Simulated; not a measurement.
Basis-set series for CH5GeNSi (`[GeH3][C]1=N[SiH2]1`). Total charge 0; spin multiplicity 1. The structure was optimised at the PBE0-D4/def2-TZVP level.

```
functional       basis  functions  energy (Eh)  HOMO (eV)  LUMO (eV)
   PBE0-D4    def2-SVP        103  -2461.37031      -6.32      -0.91
   PBE0-D4  def2-TZVPP        222  -2461.84378      -6.36      -1.06
   ωB97M-V    def2-SVP        103  -2461.68055      -8.36       1.46
   ωB97M-V  def2-TZVPP        222  -2462.15777      -8.43       1.20
```

(1) Give the rows for def2-QZVPP. (An estimate is asked.)

Results:

(1) Computed: 
| functional | basis | functions | energy (Eh) | HOMO (eV) | LUMO (eV) |
| --- | --- | --- | --- | --- | --- |
| PBE0-D4 | def2-QZVPP | 423 | -2461.90409 | -6.38 | -1.11 |
| ωB97M-V | def2-QZVPP | 423 | -2462.21597 | -8.45 | 0.94 |

Positive LUMOs are unbound and depend on the basis. Scalar relativity is left out up to krypton.

Wall times of runs on this molecule (9 atoms): PBE0-D4/def2-SVP single point, 2.3 s; B97M-V/def2-TZVPP single point, 8 s; wB97M-V/def2-TZVPP single point, 12 s; PBE0-D4/def2-TZVP vibrational analysis, 2.6 min. They ran on 4 threads (processor not recorded). The program was a development build.
